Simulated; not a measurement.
Values are calculated unless marked as measured or tabulated.
Problem. Ionisation of Pu, [Rn] 5f6 7s2, to Pu+, [Rn] 5f6 7s1, under several functionals. Scalar-relativistic Kohn-Sham, spin-polarised, spherical densities, point nucleus; open shells are filled with parallel spins first (spin-orbit coupling, left out, can overturn this in heavy ions); a radial shooting solver on a logarithmic mesh with Libxc functionals. The NIST Atomic Spectra Database gives 6.026 eV (measured). Rank these functionals by the error of their Delta-SCF ionisation energy: Wu-Cohen GGA; PBE; B86b exchange with PBE correlation; revPBE; SOGGA; exchange-only PBE.

Solution. From best to worst: B86b exchange with PBE correlation 5.792 eV (-0.234); PBE 5.785 eV (-0.241); Wu-Cohen GGA 5.693 eV (-0.332); revPBE 5.690 eV (-0.336); SOGGA 5.641 eV (-0.385); exchange-only PBE 5.158 eV (-0.867). Open shells are spherical and high-spin; term and fine-structure splittings are not resolved. Spin-orbit splitting is averaged out at the scalar-relativistic level.

Cost: 12 timed runs behind this took 0.31 to 0.34 s of wall time each (median 0.33 s), on one thread (processor not recorded).
